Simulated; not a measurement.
The numbers below are computed, except where a source is named.
The lanthanum ion La+, configuration [Xe] 5d2 (the NIST ground configuration). Code: a radial shooting solver on a logarithmic mesh with Libxc functionals. Model: Dirac Kohn-Sham, PBE, spin-unpolarised, spherical densities, finite nucleus; open shells are shared between the two j in proportion to 2j + 1; Fermi nuclear charge, rms radius 4.855 fm.

Normalised radial functions P(r) = r R(r) (large component), r in bohr:

r           5s1/2    5d3/2
0.002496   0.0690   0.0000
0.003355   0.0854   0.0000
0.004511   0.1036   0.0001
0.006065   0.1221   0.0002
0.008154   0.1379   0.0005
0.01096    0.1459   0.0011
0.01474    0.1388   0.0023
0.01982    0.1075   0.0048
0.02664    0.0443   0.0100
0.03582   -0.0504   0.0200
0.04855   -0.1601   0.0387
0.06527   -0.2311   0.0686
0.08775   -0.2004   0.1104
0.118     -0.0295   0.1557
0.1586     0.2176   0.1804
0.2133     0.3456   0.1474
0.2867     0.1609   0.0307
0.3855    -0.2644  -0.1423
0.5183    -0.5142  -0.2712
0.6968    -0.2190  -0.2359
0.9369     0.4456  -0.0077
1.26       0.9098   0.3094
1.707      0.8525   0.5640
2.295      0.4815   0.6353
3.086      0.1675   0.5415
4.149      0.0337   0.3635
5.578      0.0034   0.1860
7.499      0.0001   0.0661
10.08      0.0000   0.0141

5s1/2: eigenvalue -42.661 eV, 4 radial nodes at r = 0.0309, 0.122, 0.323, 0.773 bohr, <r> = 1.56 bohr, 90 % of the charge inside 2.25 bohr. 5d3/2: eigenvalue -7.283 eV, 2 radial nodes at r = 0.303, 0.944 bohr, <r> = 2.86 bohr, 90 % of the charge inside 4.48 bohr.

The calculation behind this took 0.19 s (wall time) on one thread (processor not recorded).
